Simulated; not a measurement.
`CC[CH2][SbH2]` + `OBF` → `CCOBF` + `[CH3][SbH2]`  (substitution at a C–C bond)

Gas-phase electronic energies from the program, PBE0-D4/def2-TZVP geometries. CCSD(T)/CBS adds triple-zeta CCSD(T) − MP2 to the extrapolated MP2 energy (def2 sets, frozen cores). This one scheme is used for every species. DFT in def2-TZVPP. B3LYP here is the variant with VWN-RPA as its local correlation; programs differ in this. def2 core potentials past Kr. For Sb outer-core shells are correlated without core-valence functions, which leaves a few kJ/mol of doubt a bond. Each species was taken in one conformer, which may not be the lowest.

| level | ΔE (kJ/mol) | difference from CCSD(T)/CBS |
| --- | --- | --- |
| PBE-D4 | 34.0 | -5.7 |
| PBE0-D4 | 35.5 | -4.2 |
| B3LYP-D4 | 29.9 | -9.8 |
| ωB97X-V | 30.5 | -9.2 |
| B2PLYP | 30.8 | -8.9 |
| PBE | 30.3 | -9.4 |
| r2SCAN | 30.5 | -9.2 |
| PBE0 | 32.1 | -7.6 |
| B3LYP | 24.0 | -15.7 |
| HF/def2-TZVPP | 20.4 | -19.3 |
| CCSD/def2-TZVPP | 35.9 | -3.8 |
| CCSD(T)/def2-TZVPP | 37.6 | -2.1 |
| HF/def2-QZVPP | 20.0 | -19.7 |
| MP2/def2-QZVPP | 46.4 | 6.7 |
| HF/CBS(def2) | 19.9 | -19.8 |
| CCSD/CBS(def2) | 38.0 | -1.7 |
| CCSD(T)/CBS | 39.7 | 0 |

Largest T1 diagnostic among the species: 0.013.

In def2-TZVPP, CCSD(T) changes the Hartree–Fock value by +17.2 kJ/mol (the triples alone add +1.7 kJ/mol) and MP2 changes it by +24.9 kJ/mol. The D4 term adds +6.0 kJ/mol with B3LYP and +3.3 kJ/mol with PBE0; it sums over pairs of atoms, weighted by their polarisabilities, and B3LYP, whose exchange is more repulsive, gets the larger term.

CCSD(T)/CBS has its own doubt, a few kJ/mol and more with outer-core shells, so smaller differences from it don't rank the levels.

Wall-clock times of runs on species here (5 to 13 atoms): PBE-D4/def2-TZVPP single point (4 runs), 1.3 to 3.3 s each on 2 to 4 threads; wB97X-V/def2-TZVPP single point (4 runs), 4.2 to 8.5 s each on 2 to 4 threads; MP2/def2-QZVPP single point (3 runs), 10 to 29 s each on 2 to 4 threads; CCSD(T)/def2-QZVPP single point, 80 s on 2 threads. The processor was Intel Xeon Platinum 8259CL (where recorded). Some hosts were shared, so the times are rough. The program was a development build.
